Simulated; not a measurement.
Reactions of `O[CH](Cl)[Zn][F]`.

Program: an electronic-structure code. Geometries: PBE0-D4/def2-TZVP. ΔE: electronic, gas phase. CBS: MP2 limit from def2 TZ/QZ plus the TZ coupled-cluster correction, frozen cores. This one scheme is used for every species, atoms too. For atomizations the MP2-based limit and the directly extrapolated one differ by several kJ/mol either way, and by 10 to 25 for some Ge, Se and Sn compounds, so smaller differences from it don't rank the levels. Functionals use def2-TZVPP. No spin–orbit coupling; open shells (•) take unrestricted orbitals. Spin–orbit coupling would lower the free atoms: a little for C, Cl, F, O. Elements past krypton have def2 core potentials. Bonds to I, Sb, Zn are less sure, by a few kJ/mol each and by 10 to 20 or more in all where they break to atoms, as the def2 sets lack core-valence functions. Scalar relativity is left out up to krypton. Each species was taken in one conformer, which may not be the lowest.

| reaction | HF/CBS(def2) (kJ/mol) | ωB97M-V (kJ/mol) | CCSD(T)/CBS(def2) (kJ/mol) |
| --- | --- | --- | --- |
| `O[CH](Cl)[Zn][F]` + H₂O → `OC(O)Cl` + `[F][ZnH]` | -18 | -3 | 12 |
| `O[CH](Cl)[Zn][F]` + `FCI` → `F[CH2][Zn][F]` + `OC(Cl)I` | 8 | 0 | -1 |
| `O[CH](Cl)[Zn][F]` + `[OH][SbH2]` → `OC(Cl)[O][SbH2]` + `[F][ZnH]` | -21 | -15 | -5 |
| `O[CH](Cl)[Zn][F]` + H₂ → `O[CH2][Zn][F]` + HCl | -80 | -62 | -63 |
| `O[CH](Cl)[Zn][F]` + H₂ → `[F][Zn][CH2]Cl` + H₂O | -125 | -104 | -112 |
| `O[CH](Cl)[Zn][F]` → C• + Cl• + F• + 2 H• + O• + Zn (atom) | 1443 | 2204 | 2206 |
| `O[CH](Cl)[Zn][F]` + BH₃ → `B[CH](Cl)[Zn][F]` + H₂O | -112 | -137 | -146 |

Largest T1 diagnostic: 0.018, for `[F][ZnH]`.

Wall-clock times of runs on species here (2 to 9 atoms): PBE0-D4/def2-TZVPP single point (15 runs), 0.05 to 3.7 s each; CCSD(T)/def2-TZVPP single point (9 runs), 0.1 s to 4.2 min each; wB97M-V/def2-TZVPP single point (15 runs), 0.15 to 15 s each; PBE0-D4/def2-TZVP vibrational analysis (14 runs), 0.15 s to 2.5 min each. They ran on 2 to 4 threads of various AMD EPYC, Arm Neoverse and Intel Xeon processors (where recorded). Some hosts were shared, and the program was a development build.
